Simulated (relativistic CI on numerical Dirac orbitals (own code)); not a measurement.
Level scheme of Fr²⁰⁺

Computed by Dirac-Coulomb-Breit CI, KLI orbitals optimised for each configuration, model QED, unscaled Slater integrals (own radial code, finite nucleus).

Configurations in the expansion (outside the closed core [Kr] 4d10): 4f14 5s2 5p5, 4f14 5s 5p6, 4f14 5s2 5p4 5d, 4f14 5s 5p5 5d, 4f14 5s2 5p4 5f, 4f13 5s2 5p6, 4f14 5s 5p5 5f, 4f14 5s2 5p4 5g, 4f14 5s2 5p4 6s, 4f14 5p6 5d, 4f14 5s 5p4 5d2, 4f14 5s 5p5 5g, 4f14 5p5 5d2, 4f14 5p4 5d3, 4f14 5p4 5d2 5f, 4f13 5p6 5d2. Double excitations out of closed p, d and f shells are left out; levels of such configurations are missing from the list, as are those of other unlisted configurations, and high levels can miss mixing partners. These lack a partner that the ground configuration has and come out too high: 4f14 5s2 5p4 5g, 4f14 5s2 5p4 6s.

The lowest level is 4f14 5s2 5p5 2P°_3/2, with 100 % of that term; Hund's rules for 4f14 5s2 5p5 give 2P° with J = 3/2, in agreement.

```tsv
No.	Configuration	Term	J	E (eV)	%	Lifetime (s)
1	4f14 5s2 5p5	2P°	3/2	0.000	100	
2	4f14 5s2 5p5	2P°	1/2	43.362	99	1.22e-06
3	5p4(3P) 5d	4D	3/2	81.804	38	7.88e-10
4	5p4(3P) 5d	4P	1/2	82.796	44	1.42e-10
5	5p4(3P) 5d	4D	5/2	82.829	46	6.92e-09
6	5p4(3P) 5d	4F	7/2	84.479	34	1.03e-02
7	5p4(1S) 5d	2D	3/2	89.214	61	8.13e-09
8	5p4(3P) 5d	2P	1/2	89.258	44	2.70e-10
9	5p4(3P) 5d	2F	7/2	89.748	50	3.11e-04
10	5p4(3P) 5d	4F	9/2	90.367	70	7.77e-04
11	5p4(1S) 5d	2D	5/2	97.665	51	2.04e-09
12	5p4(1D) 5d	2D	3/2	100.566	36	3.88e-12
13	5p4(3P) 5d	2D	5/2	102.226	40	2.88e-12
14	4f14 5s 5p6	2S	1/2	104.169	59	3.43e-12
15	5p4(3P) 5d	4D	1/2	122.371	79	3.19e-10
16	5p4(3P) 5d	4D	3/2	124.955	36	2.13e-09
17	5p4(3P) 5d	4F	5/2	127.552	44	3.88e-11
18	5p4(1D) 5d	2G	7/2	128.193	59	2.28e-06
19	5p4(3P) 5d	4D	7/2	131.658	41	1.35e-06
20	5p4(1D) 5d	2P	3/2	133.760	51	1.02e-10
21	5p4(3P) 5d	2F	5/2	134.850	49	4.00e-09
22	5p4(1D) 5d	2G	9/2	135.159	70	2.18e-06
23	5p4(1D) 5d	2D	5/2	136.543	58	8.08e-12
24	5p4(1D) 5d	2S	1/2	137.578	48	7.29e-13
25	5p4(1D) 5d	2P	3/2	138.193	59	9.27e-13
26	5p4(3P) 5d	2D	5/2	138.461	59	8.95e-13
27	5p4(1D) 5d	2F	7/2	138.988	78	1.87e-06
28	5p4(3P) 5d	2D	3/2	147.727	70	1.91e-12
29	5p4(1D) 5d	2P	1/2	152.083	78	1.06e-12
30	4f13 5s2 5p6	2F°	7/2	154.858	100	4.08e-08
31	4f13 5s2 5p6	2F°	5/2	162.409	100	1.26e-08
32	5p4(1S) 5d	2D	3/2	180.424	60	9.97e-13
33	5p4(1S) 5d	2D	5/2	181.121	43	1.07e-09
34	4f14 5s 5p5 5d	4P°	1/2	182.376	91	5.37e-12
35	4f14 5s 5p5 5d	4P°	3/2	183.759	48	7.79e-12
36	4f14 5s 5p5 5d	4F°	5/2	183.906	32	1.96e-11
37	4f14 5s 5p5 5d	4F°	7/2	184.264	53	1.55e-11
38	4f14 5s 5p5 5d	4F°	9/2	188.114	78	1.59e-11
39	4f14 5s 5p5 5d	2D°	3/2	188.525	28	6.61e-12
40	5p4(3P) 6s	4P	5/2	188.576	71	9.03e-12
41	4f14 5s 5p5 5d	2F°	5/2	189.864	28	5.29e-12
42	5p4(3P) 6s	2P	3/2	190.063	57	1.34e-12
43	4f14 5s 5p5 5d	2P°	1/2	190.121	37	7.67e-12
44	5p4(1S) 6s	2S	1/2	194.350	61	2.71e-12
45	4f14 5s 5p5 5d	2D°	5/2	194.784	44	4.15e-12
46	4f14 5s 5p5 5d	4D°	7/2	195.023	53	7.57e-12
47	4f14 5s 5p5 5d	2P°	3/2	196.583	26	9.28e-12
48	4f14 5s 5p5 5d	2F°	7/2	198.366	43	2.38e-12
49	5p4(3P) 5f	2G°	9/2	199.314	42	2.04e-12
50	5p4(3P) 5f	4G°	11/2	199.491	69	2.27e-12
51	4f14 5s 5p5 5d	2D°	5/2	200.188	36	3.10e-12
52	4f14 5s 5p5 5d	2P°	1/2	201.149	55	1.19e-12
53	5p4(1D) 5f	2G°	9/2	201.561	35	1.56e-12
54	4f14 5s 5p5 5d	2D°	3/2	202.658	36	1.54e-12
55	4f14 5s 5p5 5d	2F°	7/2	202.793	25	2.16e-12
56	5p4(1D) 5f	2F°	5/2	202.871	30	1.30e-12
57	5p4(1D) 5f	2D°	3/2	203.557	25	1.03e-12
58	5p4(3P) 5f	2F°	7/2	205.127	44	1.68e-12
59	5p4(1S) 5f	2F°	5/2	206.416	47	1.77e-12
60	5p4(1S) 5f	2F°	7/2	208.589	47	1.47e-12
61	4f14 5s 5p5 5d	2F°	5/2	208.767	22	1.16e-12
62	4f14 5s 5p5 5d	4D°	1/2	209.538	42	1.38e-12
63	4f14 5s 5p5 5d	2P°	3/2	213.530	25	1.13e-12
64	4f14 5s 5p5 5d	4F°	3/2	226.028	44	7.08e-12
65	4f14 5s 5p5 5d	4F°	5/2	230.804	30	5.82e-12
66	5p4(3P) 6s	4P	3/2	231.622	86	9.88e-12
67	5p4(3P) 6s	2P	1/2	232.940	66	1.53e-12
68	5p4(1D) 6s	2D	5/2	234.576	71	5.48e-12
69	4f14 5s 5p5 5d	4P°	5/2	234.851	30	5.34e-12
70	5p4(1D) 6s	2D	3/2	235.328	68	1.75e-12
```

Energies count from the lowest computed level; ° marks odd parity; lifetimes are radiative, by E1, M1, E2, M2, E3 decay to levels of this space only. Percentages are summed over parent terms; the parents shown are those of the largest component, closed shells are left out there.

The mean weight of the leading LS term, summed over parents, in these 70 levels is 53 %, and that of the leading jj configuration (from the same eigenvectors) 81 %, so jj coupling describes them better and the LS labels are nominal.

At this charge energies of transitions that change n are usually good to better than 1 %, and those within a shell (Δn = 0) to a few per cent.

LS names give the leading component of a level, which can be under half, so a name can repeat, a term be missing and a line seem to break the LS rules.

Time and hardware: the run behind this took 3.6 s of wall time on one thread of Intel Xeon Platinum 8259CL (Skylake/Cascade Lake). The host was shared with other jobs.
